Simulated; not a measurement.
Two members of one family (B2H6-nXn), computed with an electronic-structure code in the gas phase. The two geometries come from different levels. A negative affinity means that the extra electron isn't bound at that geometry and level; within about 0.2 eV of zero the sign isn't settled. Binding counts from free atoms in the multiplicity of their measured ground term, without zero-point energy. A dash marks a value that wasn't run or was left out as unsound. The structures are stationary points that may keep the symmetry of their start. Remarks come from the PBE and PBE0 runs and from stability tests at other levels; not every state was tested. A HOMO above zero means that the electron is unbound at that level and held by the basis, or that self-interaction error raises the level; the energy of removing that electron tells which.

First: diborane 1,2-di Me (singlet, charge 0, B3LYP-D4/def2-SVP geometry).

```xyz
14

B    -0.442    1.069   -0.119
C    -1.823    0.310   -0.258
H    -0.385    2.273   -0.182
H     0.486    0.615   -0.964
B     1.133    0.225    0.137
C     1.268   -1.348    0.244
H     2.102    0.939    0.222
H     0.231    0.728    0.981
H    -2.524    0.659    0.520
H    -1.753   -0.786   -0.186
H    -2.295    0.558   -1.224
H     1.729   -1.622    1.209
H     1.952   -1.723   -0.536
H     0.318   -1.897    0.156
```

```
               level  HOMO (eV)  LUMO (eV)  gap (eV)  vertical IE (eV)  vertical EA (eV)  vertical triplet (eV)  binding per atom (eV)
    PBE-D4/def2-TZVP      -7.40      -1.31      6.09             10.41                 –                   5.92                   3.80
 r2SCAN-D4/def2-TZVP      -7.71      -0.96      6.75             10.57                 –                   6.14                   3.78
r2SCAN-D4/def2-TZVPD      -7.71      -0.97      6.74                 –             -0.79                      –                   3.78
   PBE0-D4/def2-TZVP      -8.79      -0.30      8.49             10.87                 –                   6.46                   3.78
  PBE0-D4/def2-TZVPD      -8.79      -0.32      8.48                 –             -0.72                      –                   3.78
```

Remarks: HOMO above zero (-1 doublet).

Second: diborane 1,1-di Me (singlet, charge 0, PBE0-D4/def2-SVP geometry).

Cartesian coordinates in Å:
```
B 0.0364 -0.0524 0.0044
C 1.5970 0.0717 -0.2238
C -0.6349 -1.4453 0.3371
H -0.3799 0.8927 0.9077
B -0.9882 1.4118 -0.1160
H -0.4696 2.4706 -0.3688
H -2.1768 1.3104 0.0586
H -0.6348 0.5554 -1.0271
H 1.9082 -0.5766 -1.0611
H 2.1408 -0.2946 0.6623
H 1.9414 1.0935 -0.4379
H -0.1997 -1.8639 1.2605
H -0.4135 -2.1737 -0.4610
H -1.7265 -1.3996 0.4651
```

Estimate the same table for the second.


```csv
level,HOMO (eV),LUMO (eV),gap (eV),vertical IE (eV),vertical EA (eV),vertical triplet (eV),binding per atom (eV)
PBE-D4/def2-TZVP,-7.47,-1.34,6.14,10.48,–,5.96,3.80
r2SCAN-D4/def2-TZVP,-7.78,-0.98,6.80,10.63,–,6.18,3.79
r2SCAN-D4/def2-TZVPD,-7.78,-0.99,6.79,–,-0.73,–,3.79
PBE0-D4/def2-TZVP,-8.86,-0.34,8.52,10.92,–,–,3.78
PBE0-D4/def2-TZVPD,-8.87,-0.37,8.50,–,-0.67,–,3.78
```

Remarks: HOMO above zero (-1 doublet).

Wall time of the runs with 14 atoms in the input: PBE-D4/def2-TZVP single point (6 runs), 1.2 to 2.2 s each; PBE0-D4/def2-TZVP single point (6 runs), 1.2 to 3 s each; r2SCAN-D4/def2-TZVP single point (6 runs), 2 to 4.3 s each; PBE0-D4/def2-SVP relaxation, 6 s; PBE0-D4/def2-TZVPD single point (4 runs), 2 to 16 s each; B3LYP-D4/def2-SVP relaxation, 8 s; r2SCAN-D4/def2-TZVPD single point (4 runs), 3.2 to 24 s each. They ran on 4 threads of Arm Neoverse V2. Launch command: `dft run in.yaml --threads 4 --pin off --events-out ev --progress --plain --max-ram 3916MiB`. The times give a sense of scale, and aren't a controlled comparison. The hosts were shared, so the times are rough. The program was a development build.
